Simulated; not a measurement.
Results of a calculation; reference values are marked as such.
The mendelevium ion Md+, configuration [Rn] 5f13 7s1 (the NIST ground configuration).

Code: a radial shooting solver on a logarithmic mesh with Libxc functionals. Model: Dirac Kohn-Sham, LDA (Slater exchange, Perdew-Wang correlation), spin-unpolarised, spherical densities, finite nucleus; open shells fill j = l - 1/2 first; Fermi nuclear charge, rms radius 5.89 fm (estimated from 0.836 A^(1/3) + 0.57 fm).

Energy parts (hartree):
part                       energy
total                 -35793.6414
kinetic                46381.7042
electron-nucleus      -94779.8405
Hartree                13158.9158
exchange-correlation    -554.4209

Orbitals (lengths in bohr, moments of r in powers of bohr; r(90%) holds 90 % of the orbital's charge):
| orbital | occ. | eigenvalue (hartree) | <r> | r(90%) | <1/r> | small-component weight |
|---|---|---|---|---|---|---|
| 1s1/2 | 2 | -5353.166 | 0.01182 | 0.0221 | 146.2 | 1.59e-01 |
| 2s1/2 | 2 | -1037.378 | 0.04868 | 0.0777 | 37.86 | 3.82e-02 |
| 2p1/2 | 2 | -1005.602 | 0.03878 | 0.0666 | 37.97 | 3.85e-02 |
| 2p3/2 | 4 | -779.5267 | 0.05032 | 0.0819 | 25.41 | 3.11e-02 |
| 3s1/2 | 2 | -269.4951 | 0.1274 | 0.189 | 13.60 | 1.33e-02 |
| 3p1/2 | 2 | -254.5137 | 0.1189 | 0.181 | 13.54 | 1.33e-02 |
| 3p3/2 | 4 | -201.1707 | 0.1395 | 0.209 | 10.20 | 1.11e-02 |
| 3d3/2 | 4 | -177.4703 | 0.1196 | 0.186 | 10.11 | 1.10e-02 |
| 3d5/2 | 6 | -167.2931 | 0.1255 | 0.194 | 9.508 | 1.05e-02 |
| 4s1/2 | 2 | -72.29340 | 0.2747 | 0.394 | 5.837 | 5.00e-03 |
| 4p1/2 | 2 | -65.26339 | 0.2713 | 0.394 | 5.737 | 4.91e-03 |
| 4p3/2 | 4 | -50.70895 | 0.3106 | 0.448 | 4.589 | 4.06e-03 |
| 4d3/2 | 4 | -39.57811 | 0.3038 | 0.449 | 4.420 | 3.85e-03 |
| 4d5/2 | 6 | -37.00858 | 0.3150 | 0.465 | 4.207 | 3.65e-03 |
| 4f5/2 | 6 | -22.32446 | 0.2971 | 0.456 | 3.973 | 3.31e-03 |
| 4f7/2 | 8 | -21.60619 | 0.3024 | 0.463 | 3.893 | 3.23e-03 |
| 5s1/2 | 2 | -16.83657 | 0.5564 | 0.785 | 2.661 | 1.76e-03 |
| 5p1/2 | 2 | -13.89822 | 0.5720 | 0.813 | 2.552 | 1.66e-03 |
| 5p3/2 | 4 | -10.07232 | 0.6546 | 0.930 | 2.107 | 1.33e-03 |
| 5d3/2 | 4 | -5.76730 | 0.7140 | 1.04 | 1.888 | 1.11e-03 |
| 5d5/2 | 6 | -5.20414 | 0.7423 | 1.08 | 1.800 | 1.03e-03 |
| 5f5/2 | 6 | -0.49871 | 1.067 | 1.72 | 1.266 | 5.52e-04 |
| 5f7/2 | 7 | -0.41979 | 1.113 | 1.81 | 1.220 | 5.18e-04 |
| 6s1/2 | 2 | -2.52061 | 1.232 | 1.76 | 1.097 | 4.20e-04 |
| 6p1/2 | 2 | -1.64494 | 1.374 | 1.99 | 0.9719 | 3.34e-04 |
| 6p3/2 | 4 | -1.07076 | 1.669 | 2.44 | 0.7733 | 2.23e-04 |
| 7s1/2 | 1 | -0.36699 | 3.417 | 4.96 | 0.3660 | 4.93e-05 |

The highest occupied level is 7s1/2 at -9.986 eV. The electron density at the nucleus is 1.322e+07 e/bohr^3.

Time and hardware: the calculation behind this took 0.27 s of wall time on one thread (processor not recorded).
